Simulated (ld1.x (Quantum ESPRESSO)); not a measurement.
## curium (Cm): PAW pseudisation with LDA (PZ), scalar-relativistic reference atom.

Cm, PAW, made with ld1.x (Quantum ESPRESSO) 7.5 (LDA (PZ), scalar-relativistic). Core [Xe] 4f14 5d10, reference 5f7 6s2 6p6 6d1 7s0.5 7p0 (charge +1.5). Waves: 6s (bound): rcut 2.05, rcutus 2.40 bohr; 7s (bound): rcut 2.05, rcutus 2.40 bohr; 6p (bound): rcut 2.80, rcutus 3.00 bohr; 7p (bound, empty): rcut 2.80, rcutus 3.00 bohr; 6d (bound): rcut 2.65, rcutus 3.60 bohr; 6d channel at -0.3 Ry: rcut 2.65, rcutus 3.60 bohr; 5f (bound): rcut 0.70, rcutus 0.95 bohr; 5f channel at -0.9 Ry: rcut 0.70, rcutus 0.95 bohr. Local part: all-electron potential smoothed inside 2.35 bohr (lloc = -1). Core correction: a·sin(br)/r model core, default radius (ld1.x builds one for every PAW set, though the input has nlcc=.false.). Augmentation charge: BESSEL, radius 0.50 bohr.

All-electron outer shells of the reference configuration (LDA (PZ), scalar-relativistic, ld1.x):

```csv
shell,level (eV),outermost node (bohr),outermost maximum (bohr)
5p,-257.57,0.38,0.65
5d,-131.18,0.40,0.73
6s,-66.45,0.71,1.23
6p,-36.23,0.82,1.49
5f,-17.05,0.40,0.91
7s,-13.14,1.59,3.04
6d,-11.37,0.98,2.17
7p,-8.08,2.01,4.00
```

Q: Is the overlap operator S = 1 + Σ q|β⟩⟨β| positive definite (Bessel basis up to 400 Ry)?

A: No: its lowest eigenvalue is -0.694, in the d channel, so the generalised eigenproblem breaks down once the basis is large enough.

Test run stopped at test 1 of 9 (negative rho).

The ghost test of this file was not conclusive. Its overlap operator is not positive definite in a basis up to 400 Ry (lowest eigenvalue p -0.27, d -0.69), so the file is unfit for use: the generalised eigenproblem breaks down once the basis is large enough, and its test numbers describe a broken file.

Cost: the run behind this needed 1.5 s on one thread (processor not recorded).
